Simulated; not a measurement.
Reactions of `[CH3][GeH2][C]#CF`.

Calculated with an electronic-structure code (gas phase, PBE0-D4/def2-TZVP geometries, no zero-point term in ΔE). CCSD(T)/CBS is the MP2 limit (def2-TZVPP, def2-QZVPP) plus CCSD(T) − MP2 in def2-TZVPP, frozen cores. This one scheme is used for every species, atoms too. No spin–orbit coupling; open shells (•) take unrestricted orbitals. Spin–orbit coupling would lower the free atoms: a little for C, F; clearly for Ge. def2 core potentials past Kr. Bonds to Ge, I are less sure, by a few kJ/mol each and by 10 to 20 or more in all where they break to atoms, as the def2 sets lack core-valence functions. Scalar relativity is left out up to krypton. One conformer a species, not always the lowest.

Problem. Order these by ΔE at CCSD(T)/CBS, lowest first. (Estimate.)
A. `[CH3][GeH2][C]#CF` + HI → `[CH3][GeH2][I]` + `C#CF`
B. `[CH3][GeH2][C]#CF` + `O=CO` → `[CH3][GeH2][O]C=O` + `C#CF`
C. `[CH3][GeH2][C]#CF` → `C#[C][GeH]([CH3])[F]`
D. `[CH3][GeH2][C]#CF` → `C#CF` + `[CH3][GeH]`
E. `[CH3][GeH2][C]#CF` → 3 C• + F• + Ge• + 5 H•
F. `[CH3][GeH2][C]#CF` → `[CH2]` (triplet) + `FC#[C][GeH3]`
G. `[CH3][GeH2][C]#CF` + H₂ → `FC#[C][GeH3]` + CH₄
H. `[CH3][GeH2][C]#CF` → `FC1=[CH][GeH2][CH2]1`

Solution. C (-204.4 kJ/mol), H (-101.1 kJ/mol), A (-65.6 kJ/mol), G (-32.1 kJ/mol), B (-17.5 kJ/mol), D (+191.6 kJ/mol), F (+471.1 kJ/mol), E (+3718.2 kJ/mol).

Largest T1 diagnostic: 0.016, for `O=CO`.

Wall-clock times of runs on species here (2 to 11 atoms): PBE0-D4/def2-TZVPP single point (13 runs), 0.05 to 6.5 s each; PBE0-D4/def2-TZVP vibrational analysis (13 runs), 0.15 s to 3.5 min each. They ran on 2 to 4 threads of various AMD EPYC, Arm Neoverse and Intel Xeon processors (where recorded). Some hosts were shared, and the program was a development build.
